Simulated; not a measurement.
Reactions of CH8ClNOSi2 (`CO[Si](N)([SiH3])Cl`).

Calculated with an electronic-structure code (gas phase, PBE0-D4/def2-TZVP geometries, no zero-point term in ΔE). CCSD(T)/CBS is the MP2 limit (def2-TZVPP, def2-QZVPP) plus CCSD(T) − MP2 in def2-TZVPP, frozen cores. This one scheme is used for every species. Functionals use def2-TZVPP. Elements past krypton have def2 core potentials. For Sn outer-core shells are correlated without core-valence functions, which leaves a few kJ/mol of doubt a bond. One conformer a species, not always the lowest.

```tsv
reaction	PBE0-D4 (kcal/mol)	CCSD/CBS(def2) (kcal/mol)	CCSD(T)/CBS(def2) (kcal/mol)
`CO[Si](N)([SiH3])Cl` + H–F → `N[Si](F)([SiH3])Cl` + CH₃OH	-7.6	-7.7	-7.0
`CO[Si](N)([SiH3])Cl` + `C=C=C(N)F` → `C=C=C(F)N[SiH3]` + `CO[SiH](N)Cl`	-8.8	-13.0	-12.5
`CO[Si](N)([SiH3])Cl` + `C[NH][AlH][OH]` → `C[NH][AlH][O][SiH3]` + `CO[SiH](N)Cl`	-23.4	-28.6	-27.4
`CO[Si](N)([SiH3])Cl` + `OCCO` → `OCCO[SiH3]` + `CO[SiH](N)Cl`	-17.2	-22.6	-21.6
`CO[Si](N)([SiH3])Cl` + `[SH][SnH3]` → `[SiH3][S][SnH3]` + `CO[SiH](N)Cl`	-13.6	-16.2	-16.1
`CO[Si](N)([SiH3])Cl` + `C[SiH](O)O` → `C[SiH](O)O[SiH3]` + `CO[SiH](N)Cl`	-21.1	-26.5	-25.4
`CO[Si](N)([SiH3])Cl` + `CO[SiH](Cl)Cl` → `CO[Si]([SiH3])(Cl)Cl` + `CO[SiH](N)Cl`	-0.4	-0.4	-0.4
```

Largest T1 diagnostic: 0.013, for `[SiH3][S][SnH3]`.

Wall times of runs on species here: PBE0-D4/def2-TZVP vibrational analysis (10 runs), 1.2 s to 2.8 min each. They ran on 2 to 4 threads of Arm Neoverse V1 or Arm Neoverse V2 (where recorded). Some shared hosts; development build.
